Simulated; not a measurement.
Reactions of `CC(Cl)[CH2][AlH2]`.

Isolated molecules relaxed with PBE0-D4/def2-TZVP; ΔE leaves out vibrations. CCSD(T)/CBS is the MP2 limit (def2-TZVPP, def2-QZVPP) plus CCSD(T) − MP2 in def2-TZVPP, frozen cores. This one scheme is used for every species, atoms too. For atomizations the MP2-based limit and the directly extrapolated one differ by several kJ/mol either way, and by 10 to 25 for some Ge, Se and Sn compounds, so smaller differences from it don't rank the levels. No spin–orbit coupling; open shells (•) take unrestricted orbitals. Spin–orbit coupling would lower the free atoms: a little for Al, C, Cl. Bonds to Br are less sure, by a few kJ/mol each and by 10 to 20 or more in all where they break to atoms, as the def2 sets lack core-valence functions. Scalar relativity is left out up to krypton. One conformer a species, not always the lowest.

```json
{"reaction": "`CC(Cl)[CH2][AlH2]` + `C[Si](O)(F)Cl` → `C[Si](F)(Cl)[O][AlH2]` + `CC(C)Cl`", "CCSD(T)/CBS(def2) (eV)": "-1.83"}
{"reaction": "`CC(Cl)[CH2][AlH2]` + H₂ → `[AlH3]` + `CC(C)Cl`", "CCSD(T)/CBS(def2) (eV)": "-0.26"}
{"reaction": "`CC(Cl)[CH2][AlH2]` + HBr → `CC(Cl)Br` + `[CH3][AlH2]`", "CCSD(T)/CBS(def2) (eV)": "?"}
{"reaction": "`CC(Cl)[CH2][AlH2]` + CH₄ → `CC(C)[CH2][AlH2]` + HCl", "CCSD(T)/CBS(def2) (eV)": "0.02"}
{"reaction": "`CC(Cl)[CH2][AlH2]` → Al• + 3 C• + Cl• + 8 H•", "CCSD(T)/CBS(def2) (eV)": "?"}
{"reaction": "`CC(Cl)[CH2][AlH2]` + CH₄ → `CCC(C)Cl` + `[AlH3]`", "CCSD(T)/CBS(def2) (eV)": "0.42"}
{"reaction": "`CC(Cl)[CH2][AlH2]` + `CC(C)(C)O` → `CC(C)(C)[O][AlH2]` + `CC(C)Cl`", "CCSD(T)/CBS(def2) (eV)": "-1.53"}
```

Q: Fill in the missing values. (Best estimate.)

A: Computed: `CC(Cl)[CH2][AlH2]` + HBr → `CC(Cl)Br` + `[CH3][AlH2]`: +0.21 eV; `CC(Cl)[CH2][AlH2]` → Al• + 3 C• + Cl• + 8 H•: +47.18 eV.

Largest T1 diagnostic: 0.018, for Al•.

Wall times of runs on species here (2 to 17 atoms): PBE0-D4/def2-TZVPP single point (15 runs), 0.05 to 12 s each on 2 to 4 threads, plus one NVIDIA H100 GPU for one of the runs; CCSD(T)/def2-TZVPP single point (15 runs), 0.1 s to 27 min each on 2 to 4 threads, plus one NVIDIA H100 GPU for one of the runs. They ran on various AMD EPYC, Arm Neoverse and Intel Xeon processors (where recorded). Some hosts and some GPUs were shared with other jobs. The program was a development build.
